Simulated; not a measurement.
Reaction (formal exchange of groups at the Si–O bond): `CC(C)O[Si]OC(C)C` + ethylene → `CC(C)O[SiH]` + `C=COC(C)C`

Computed with an electronic-structure code on PBE0-D4/def2-TZVP structures; ΔE is electronic, products minus reactants. CBS: MP2 limit from def2 TZ/QZ plus the TZ coupled-cluster correction, frozen cores. This one scheme is used for every species. Functionals use def2-TZVPP. One conformer a species, not always the lowest.

Task: Is it downhill or uphill in electronic energy at CCSD(T)/CBS, and by how much? (An estimate is asked.)

Result: The calculation gave: Uphill: ΔE = +47.6 kcal/mol.

Task: What do these levels give: revPBE-D4, PBE, PBE0, CCSD/def2-TZVPP, CCSD(T)/def2-TZVPP, MP2/def2-QZVPP? (Best estimate.)

Result: Computed: revPBE-D4 43.5, PBE 42.5, PBE0 43.7, CCSD/def2-TZVPP 47.0, CCSD(T)/def2-TZVPP 46.8, MP2/def2-QZVPP 48.8 kcal/mol.

Largest T1 diagnostic among the species: 0.014.

Leaving LDA and LC-ωPBE aside and taking each functional with its dispersion term where it has one, the values, not all of them listed here, spread over 5.4 kcal/mol, from revPBE-D4 to BHLYP-D4. LDA lies −1.1 kcal/mol from PBE without D4. At CCSD(T), def2-SVP lies −6.2 kcal/mol from the extrapolated value and def2-TZVPP −0.9 kcal/mol. From PBE to PBE0 (25 % exact exchange), in def2-TZVPP and without D4, ΔE moves by +1.1 kcal/mol.

Wall times of runs on species here (6 to 23 atoms): PBE0-D4/def2-TZVPP single point (4 runs), 0.5 to 3.6 s each on 2 to 4 threads, plus one NVIDIA H100 GPU for 2 of the runs; PBE0-D4/def2-TZVP vibrational analysis (3 runs), 12 s to 3.2 min each on 2 to 4 threads, plus one NVIDIA H100 GPU for one of the runs. They ran on AMD EPYC 7R13 or Arm Neoverse V1. The hosts and some GPUs were shared, and the program was a development build.
